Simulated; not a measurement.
A structure relaxed at PBE0-D4/def2-TZVP, charge 0, multiplicity 1:

```xyz
13

C    -0.067    2.055    0.505
C    -0.100    0.776    0.148
C    -1.202    0.142   -0.631
O     0.931   -0.042    0.505
Si    1.181   -1.646    0.222
H    -0.876    2.716    0.230
H     0.764    2.452    1.072
H    -1.975    0.871   -0.869
H    -0.826   -0.278   -1.569
H    -1.662   -0.674   -0.065
H     0.104   -2.480    0.820
H     2.477   -1.952    0.866
H     1.252   -1.940   -1.234
```

Question: Give its formula and SMILES.

Answer: C3H8OSi, `C=C(C)O[SiH3]`.

Question: Point group (tolerance 0.08 Å, 0.16 Å for H)?

Answer: Cs.

Question: Summarise the bond lengths by kind.

Answer: 2 × C–C 1.328 to 1.491 Å; 5 × C–H 1.081 to 1.095 Å; 1 × C–O 1.363 Å; 1 × O–Si 1.648 Å; 3 × H–Si 1.479 to 1.487 Å.

All numbers were calculated with an electronic-structure code.

Wall times of runs on this molecule (13 atoms): PBE0-D4/def2-TZVP relaxation, 24 s; PBE0-D4/def2-TZVP vibrational analysis, 2.5 min. They ran on 4 threads of Intel Xeon Platinum 8488C. The hosts were shared with other jobs. The program was a development build.
